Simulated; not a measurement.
Neutral polonium, configuration [Hg] 6p3 6d1 (not the ground configuration). All-electron calculation, Dirac Kohn-Sham, PBEsol, spin-unpolarised, spherical densities, finite nucleus; open shells fill j = l - 1/2 first; Fermi nuclear charge, rms radius 5.5628 fm. Program: a radial shooting solver on a logarithmic mesh with Libxc functionals.

Unscreened Slater integrals over Kohn-Sham orbitals (eV). Large and small components are both included. Empty in this configuration: 6d5/2.

integral           value
F0(6d3/2,6d3/2)   3.0140
F2(6d3/2,6d3/2)   1.4304
F0(6d3/2,6p3/2)   4.0601
F2(6d3/2,6p3/2)   1.1415
G1(6d3/2,6p3/2)  0.93946
G3(6d3/2,6p3/2)  0.56338
F0(6d3/2,6p1/2)   4.1008
G1(6d3/2,6p1/2)  0.67963
F0(6d3/2,6s1/2)   4.1422
G2(6d3/2,6s1/2)  0.28570
F0(6d3/2,6d5/2)   2.9526
F2(6d3/2,6d5/2)   1.4079
G2(6d3/2,6d5/2)   1.4069
G4(6d3/2,6d5/2)  0.88608
F0(6p3/2,6p3/2)   8.8566
F2(6p3/2,6p3/2)   4.7634
F0(6p3/2,6p1/2)   9.3900
G2(6p3/2,6p1/2)   4.8741
F0(6p3/2,6s1/2)   10.032
G1(6p3/2,6s1/2)   5.7756
F0(6p3/2,6d5/2)   3.8901
F2(6p3/2,6d5/2)   1.0266
G1(6p3/2,6d5/2)  0.78856
G3(6p3/2,6d5/2)  0.47442
F0(6p1/2,6p1/2)   10.066
F0(6p1/2,6s1/2)   10.912
G1(6p1/2,6s1/2)   7.2341
F0(6p1/2,6d5/2)   3.9238
G3(6p1/2,6d5/2)  0.34167
F0(6s1/2,6s1/2)   12.073
F0(6s1/2,6d5/2)   3.9579
G2(6s1/2,6d5/2)  0.22254
F0(6d5/2,6d5/2)   2.8958
F2(6d5/2,6d5/2)   1.3905
F4(6d5/2,6d5/2)  0.87765

Timing: the run behind this took 0.19 s (wall time) on one thread (processor not recorded).
